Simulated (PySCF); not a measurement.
**Löwdin shares of the frontier orbitals**

Hf(C5H4vinyl)Cl3, C₇H₇Cl₃Hf (singlet state).
Geometry (PBE0-D3(BJ)/def2-SVP, Å), atoms numbered from 1 in this order:
```
atom  x, y, z in Å
Hf1    0.0060    0.6044   -1.5554
C2     0.2237   -0.2370    0.7668
C3     0.7103   -1.6118    0.8763
C4    -0.0407   -2.7141    0.7650
C5     1.0548    0.9176    0.6736
C6     0.2339    2.0488    0.4650
C7    -1.1135    1.6084    0.4353
C8    -1.1231    0.2074    0.6198
H9     1.7886   -1.7114    1.0343
H10    0.4068   -3.7065    0.8482
H11   -1.1156   -2.6698    0.5705
H12    2.1429    0.9136    0.7249
H13    0.5743    3.0743    0.3278
H14   -1.9871    2.2385    0.2699
H15   -2.0085   -0.4250    0.6353
Cl16   2.1428   -0.1205   -2.2428
Cl17  -0.3891    2.5710   -2.7871
Cl18  -1.5629   -0.9709   -2.3495
```

Computed, not measured: PySCF 2.14.0, density-fitted response routines, TDDFT B3LYP/def2-SVPD, vertical, gas phase, core orbitals frozen in the response, def2 core potentials past Kr. Spin–orbit coupling is left out.

Frontier orbitals with the atoms that hold most of them (Löwdin shares over 4%, at most four atoms; ? is withheld):

```csv
orbital,ε (eV),atoms
LUMO+2,-1.55,"Hf1 65%, Cl18 10%, Cl16 9%, Cl17 6%"
LUMO+1,-1.99,"Hf1 52%, Cl17 12%, Cl18 8%, C7 7%"
LUMO,?,"Hf1 35%, C4 14%, C2 8%, C3 8%"
HOMO,-7.05,?
HOMO-1,-7.78,?
HOMO-2,-8.63,"Cl17 28%, Cl16 22%, Cl18 16%, C3 11%"
HOMO-3,-8.67,"Cl18 33%, Cl17 32%, Cl16 31%"
```

Task: Give the leading atoms of the HOMO-1.

Result: C5 (bonded to 2 C, Hf and H) 18%; C8 (bonded to 2 C, Hf and H) 17%; Cl18 (bonded to Hf) 16%; Cl16 (bonded to Hf) 13%. By element: carbon 36% or more, chlorine 28% or more.

Task: Give the leading atoms of the HOMO.

Result: C4 (bonded to C and 2 H) 22%; C3 (bonded to 2 C and H) 16%; C2 (bonded to 3 C and Hf) 12%; C6 (bonded to 2 C, Hf and H) 10%.

Task: What is the LUMO energy, and the HOMO–LUMO gap?

Result: ε(LUMO) = -2.23 eV; the gap is 4.82 eV (0.1771 hartree).

Task: The HOMO–LUMO gap is 4.82 eV. Where does the response calculation put the lowest singlet, and from which orbitals?

Result: S1 is at 4.17 eV (f = 0.015), 0.65 eV below the gap, made of HOMO→LUMO+1 (77%), HOMO→LUMO (19%). Its leading pair isn't HOMO and LUMO; the energies of that pair differ by 5.06 eV. Without the coupling terms of the response equations the lowest excitation would equal the gap.

Task: One configuration dominates each of S1, S2, S4 and S5. Which, and how do the shares of the two leading atoms of either orbital change from the occupied to the empty one?

Result: 
- S1 (4.17 eV, f 0.015), HOMO→LUMO+1 (77%): C4 22% → at most 8%, C3 16% → at most 8%, Hf1 at most 10% → 52%, Cl17 at most 10% → 12%; the Löwdin share of hafnium is at most 10% in HOMO and 52% in LUMO+1
- S2 (4.25 eV, f 0.115), HOMO→LUMO (70%): C4 22% → 14%, C3 16% → 8%, Hf1 at most 10% → 35%; the Löwdin share of hafnium is at most 10% in HOMO and 35% in LUMO
- S4 (4.65 eV, f 0.016), HOMO-1→LUMO (89%): C5 18% → at most 8%, C8 17% → at most 8%, Hf1 at most 13% → 35%, C4 at most 13% → 14%; the Löwdin share of hafnium is at most 13% in HOMO-1 and 35% in LUMO
- S5 (4.84 eV, f 0.035), HOMO-1→LUMO+1 (93%): C5 18% → at most 8%, C8 17% → at most 8%, Hf1 at most 13% → 52%, Cl17 at most 13% → 12%; the Löwdin share of hafnium is at most 13% in HOMO-1 and 52% in LUMO+1 (ligand-to-metal charge transfer by this measure)

Time: 3.2 min of wall time (with the writing of density and orbital grids); peak memory 1.6 GiB. Hardware: one thread, AMD EPYC (x86_64) (shared host).
